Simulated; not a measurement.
Initial-state core-level shifts of the seaborgium ion Sg3+ when its valence configuration changes from [Rn] 5f14 6d3. All-electron calculation, Dirac Kohn-Sham, PBEsol, spin-unpolarised, spherical densities, point nucleus; open shells are shared between the two j in proportion to 2j + 1. Program: a radial shooting solver on a logarithmic mesh with Libxc functionals. Shifts are changes of the shell-averaged eigenvalues in eV (positive: less bound).

valence                3p       5p       5d       6p
5f14 6d1 7s2       -4.410   -4.365   -4.389   -3.886
5f13 6d3 7s1      -10.484   -9.720   -9.298   -5.305
5f14 6d2 7p1       -3.953   -3.931   -3.940   -3.607
5f12 6d3 7p2      -24.982  -23.258  -22.352  -13.928
5f14 6d2.5 7s0.5   -1.073   -1.065   -1.071   -0.957
5f14 6d2 7s1       -2.167   -2.148   -2.160   -1.924
5f13.5 6d3 7s0.5   -5.176   -4.816   -4.612   -2.646
5f13 6d4           -8.218   -7.485   -7.055   -3.327
5f13.5 6d3.5       -4.078   -3.729   -3.519   -1.676

Time and hardware: 10 timed runs behind this took 0.33 to 0.35 s of wall time each (median 0.34 s), on one thread (processor not recorded).
